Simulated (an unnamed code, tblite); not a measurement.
Removing and adding an electron: BMe2(SiH3) (C2H9BSi). Charge 0, multiplicity 1. Geometry: PBE-D4/def2-SVP. The unnamed code, gas phase; energy differences of separate SCF runs; the oxidised species was run as a doublet alone; the reduced species was run as a doublet alone.

| atom | x (Å) | y (Å) | z (Å) |
| --- | --- | --- | --- |
| B1 | 0.0533 | 0.0798 | 0.1688 |
| C2 | 1.5182 | 0.4350 | 0.6047 |
| H3 | 1.5986 | 1.1203 | 1.4741 |
| H4 | 2.1833 | 0.7754 | -0.2147 |
| H5 | 1.9499 | -0.5439 | 0.9341 |
| C6 | -1.1638 | 0.3406 | 1.1269 |
| H7 | -1.4802 | 1.3843 | 0.8746 |
| H8 | -0.8990 | 0.3613 | 2.2052 |
| H9 | -2.0604 | -0.2913 | 0.9683 |
| Si10 | -0.3196 | -0.7410 | -1.6637 |
| H11 | -0.8901 | -2.1334 | -1.5074 |
| H12 | 0.8818 | -0.8460 | -2.5717 |
| H13 | -1.3721 | 0.0589 | -2.3992 |

The xTB rows come from tblite.

Task: Estimate orbital energies and vertical ionisation energies and electron affinities at: GFN1-xTB; GFN2-xTB; PBE-D4/def2-TZVP; PBE-D4/def2-TZVPD; r2SCAN-D4/def2-TZVP; r2SCAN-D4/def2-TZVPD; PBE0-D4/def2-TZVP; PBE0-D4/def2-TZVPD.

Result: 
| level | −HOMO (eV) | vertical IE (eV) | −LUMO (eV) | vertical EA (eV) | HOMO–LUMO gap (eV) | IE − EA (eV) | remarks |
| --- | --- | --- | --- | --- | --- | --- | --- |
| GFN1-xTB | 11.26 | 13.89 | 8.17 | 5.20 | 3.09 | 8.69 | – |
| GFN2-xTB | 9.75 | 12.60 | 6.71 | 3.38 | 3.03 | 9.22 | – |
| PBE-D4/def2-TZVP | 6.43 | 9.38 | 2.32 | – | 4.11 | – | – |
| PBE-D4/def2-TZVPD | 6.45 | – | 2.35 | -0.15 | 4.10 | – | HOMO above zero (-1 doublet) |
| r2SCAN-D4/def2-TZVP | 6.66 | 9.45 | 2.01 | – | 4.65 | – | – |
| r2SCAN-D4/def2-TZVPD | 6.67 | – | 2.02 | -0.19 | 4.65 | – | HOMO above zero (-1 doublet) |
| PBE0-D4/def2-TZVP | 7.62 | 9.60 | 1.36 | – | 6.26 | – | – |
| PBE0-D4/def2-TZVPD | 7.63 | – | 1.38 | -0.23 | 6.25 | – | HOMO above zero (-1 doublet) |

   A HOMO above zero means that the electron is unbound at that level or that self-interaction error raises the level; the energy of removing that electron tells which. Raw xTB energy differences between charge states are shifted by several eV; the methods need an empirical correction for them. A negative affinity means that the extra electron isn't bound; its size then hangs on the basis.

Wall-clock times with 13 atoms in the input: PBE-D4/def2-TZVP single point in the unnamed code (2 runs), 1.1 to 1.9 s each on 4 threads; PBE0-D4/def2-TZVP single point in the unnamed code (2 runs), 1.6 to 2.5 s each on 4 threads; r2SCAN-D4/def2-TZVP single point in the unnamed code (2 runs), 2.2 to 3.9 s each on 4 threads; PBE0-D4/def2-TZVPD single point in the unnamed code (2 runs), 2.2 to 5.5 s each on 4 threads; PBE-D4/def2-TZVPD single point in the unnamed code (2 runs), 1.8 to 8 s each on 4 threads; r2SCAN-D4/def2-TZVPD single point in the unnamed code (2 runs), 3.3 to 6.5 s each on 4 threads. They ran on Arm Neoverse V2. The hosts were shared, and the unnamed code was a development build.
